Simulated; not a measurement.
The praseodymium ion Pr8+, configuration [Kr] 4d10 5s2 5p3 (not the ground configuration).

All-electron calculation, Dirac Kohn-Sham, BP86, spin-unpolarised, spherical densities, point nucleus; open shells fill j = l - 1/2 first. Program: a radial shooting solver on a logarithmic mesh with Libxc functionals.

Energy parts (hartree):
total: -9228.3383
kinetic: 9929.3160
electron-nucleus: -22279.3574
Hartree: 3335.2005
exchange-correlation: -213.4974

Orbitals (lengths in bohr, moments of r in powers of bohr):
| orbital | occ. | eigenvalue (hartree) | <r> | <r^4> | <r^2> |
|---|---|---|---|---|---|
| 1s1/2 | 2 | -1540.336 | 0.02409 | 1.645e-06 | 0.0007894 |
| 2s1/2 | 2 | -251.6978 | 0.1026 | 0.0002691 | 0.01247 |
| 2p1/2 | 2 | -238.1255 | 0.08605 | 0.0001688 | 0.009132 |
| 2p3/2 | 4 | -220.4006 | 0.09236 | 0.0002123 | 0.01039 |
| 3s1/2 | 2 | -58.13685 | 0.2720 | 0.01085 | 0.08464 |
| 3p1/2 | 2 | -52.36757 | 0.2617 | 0.01006 | 0.07960 |
| 3p3/2 | 4 | -48.85656 | 0.2740 | 0.01195 | 0.08703 |
| 3d3/2 | 4 | -38.78873 | 0.2452 | 0.009057 | 0.07094 |
| 3d5/2 | 6 | -38.03295 | 0.2491 | 0.009555 | 0.07304 |
| 4s1/2 | 2 | -15.27120 | 0.6161 | 0.2647 | 0.4280 |
| 4p1/2 | 2 | -13.09603 | 0.6316 | 0.3041 | 0.4531 |
| 4p3/2 | 4 | -12.31447 | 0.6577 | 0.3565 | 0.4910 |
| 4d3/2 | 4 | -8.72340 | 0.6989 | 0.5027 | 0.5638 |
| 4d5/2 | 6 | -8.58162 | 0.7076 | 0.5273 | 0.5777 |
| 5s1/2 | 2 | -5.25443 | 1.330 | 5.372 | 1.969 |
| 5p1/2 | 2 | -4.54307 | 1.419 | 7.060 | 2.247 |
| 5p3/2 | 1 | -4.37390 | 1.467 | 8.023 | 2.399 |

The highest occupied level is 5p3/2 at -119.02 eV. The density falls to 0.001 e/bohr^3 at r = 2.78 bohr. Summed over all electrons, <r^2> = 21.76 bohr^2, which gives a Langevin (diamagnetic) susceptibility term of -17.2 x 10^-6 cm^3/mol.

The calculation behind this took 0.16 s of wall time on one thread (processor not recorded).
